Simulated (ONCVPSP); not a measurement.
# Cutoff test, francium (Fr), ONCV

| Item | Value |
| --- | --- |
| Element | Fr (Z = 87) |
| Generator | ONCVPSP 4.0.1 |
| Type | optimised norm-conserving Vanderbilt (ONCV) |
| Functional | PBEsol |
| Relativity | scalar-relativistic |
| Frozen core | [Xe] 4f14 5d10 |
| Valence charge | 9 |
| Reference configuration | 6s2 6p6 7p1 |
| Partial waves | 6s: rc 2.40 bohr, ncon 4, nbas 7, qcut 4.6 1/bohr, 2 projectors, debl 2 Ha; 6p+7p: rc 3.25 bohr, ncon 3, nbas 6, qcut 3.7 1/bohr, 2 projectors; d scattering state at 0.2 Ha: rc 2.85 bohr, ncon 4, nbas 8, qcut 4 1/bohr, 2 projectors, debl 2.8 Ha |
| Local potential | polynomial inside 1.65 bohr (lpopt 5, dvloc0 -1 Ha) |
| Core correction | Teter function fitted to the true core (icmod 2), fcfact 0.2 |

In the d channel the program set the typed energies aside and used 0.050, 2.850 Ha.

Q: For each optimised wave give the share of its norm inside rc, the residual kinetic energy above qcut (Ha) and the cutoffs (Ha) for errors of 10, 1, 0.1 and 0.01 mHa per electron.

A:

| wave | norm inside rc | residual KE | 10 mHa | 1 mHa | 0.1 mHa | 0.01 mHa |
| --- | --- | --- | --- | --- | --- | --- |
| 6s | 0.870 | 2.8e-05 | 6.3 | 8.2 | 9.7 | 18.1 |
| s projector 2 | 0.111 | 9.8e-05 | 6.6 | 8.8 | 11.1 | 24.1 |
| 6p | 0.899 | 6.3e-07 | 2.3 | 3.2 | 3.8 | 4.4 |
| 7p | 0.022 | 2.0e-06 | 1.2 | 2.2 | 3.0 | 4.0 |
| d projector 1 | 0.401 | 2.6e-06 | 2.0 | 2.9 | 5.3 | 7.2 |
| d projector 2 | 0.163 | 5.8e-04 | 5.7 | 7.5 | 17.0 | 34.5 |

The occupied waves need 8.2 Ha and 9.7 Ha for 1 and 0.1 mHa. Note: no bound ghost flagged; GHOST(+) flagged for p at 27.1 eV, d at 117.8 eV. 4 of 4 tests not solved or not reliable.

Time and hardware: the ONCVPSP run behind this took 5 s of wall time on one thread (processor not recorded).
